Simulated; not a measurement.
C2H9BOSi, SMILES `B[SiH](C)CO`. Charge 0, multiplicity 1. All single points use the PBE0-D4/def2-TZVP geometry. It is one conformer, not always the lowest.

```xyz
14

B    -0.338    1.592   -1.145
Si    0.633    0.061   -0.268
C    -0.037   -1.547   -0.979
C     0.340    0.088    1.607
O    -1.054    0.146    1.901
H    -1.184    2.239   -0.590
H    -0.122    1.890   -2.284
H     2.100    0.163   -0.544
H     0.033   -1.570   -2.068
H     0.529   -2.394   -0.582
H    -1.083   -1.678   -0.694
H     0.708   -0.837    2.060
H     0.886    0.908    2.094
H    -1.411    0.939    1.491
```

Problem. What is the dipole moment at B3LYP/def2-TZVPP? (Best estimate.)

Solution. The program gave: 1.05 D, with components (0.46, 0.48, -0.81) D in this frame, pointing from negative to positive charge.

Problem. And with PBE, r2SCAN, ωB97M-V? (Best estimate.)

Solution. The program gave: PBE 0.84 D, r2SCAN 0.93 D, ωB97M-V 1.08 D.

Problem. Give the Mulliken charges with B3LYP, r2SCAN, PBE in def2-TZVPP. (Estimate.)

Solution. Computed: 
```csv
atom,B3LYP,r2SCAN,PBE
B1,-0.09,-0.07,-0.07
Si2,0.25,0.29,0.17
C3,-0.40,-0.31,-0.38
C4,-0.07,0.00,-0.08
O5,-0.35,-0.37,-0.31
H6,0.04,0.00,0.03
H7,0.05,0.01,0.03
H8,-0.10,-0.11,-0.09
H9,0.10,0.08,0.11
H10,0.10,0.08,0.11
H11,0.11,0.09,0.12
H12,0.09,0.05,0.09
H13,0.08,0.05,0.08
H14,0.19,0.20,0.19
```

B3LYP here is the variant with VWN-RPA as its local correlation; programs differ in this.

Wall-clock times of runs on this molecule (14 atoms): PBE0-D4/def2-TZVPP single point, 2.5 s; B97M-V/def2-TZVPP single point, 6.5 s; wB97M-V/def2-TZVPP single point, 9 s; PBE0-D4/def2-TZVP relaxation, 37 s; PBE0-D4/def2-TZVP vibrational analysis, 2.5 min. They ran on 4 threads of AMD EPYC 9B14. The hosts were shared, so the times are rough. The program was a development build.
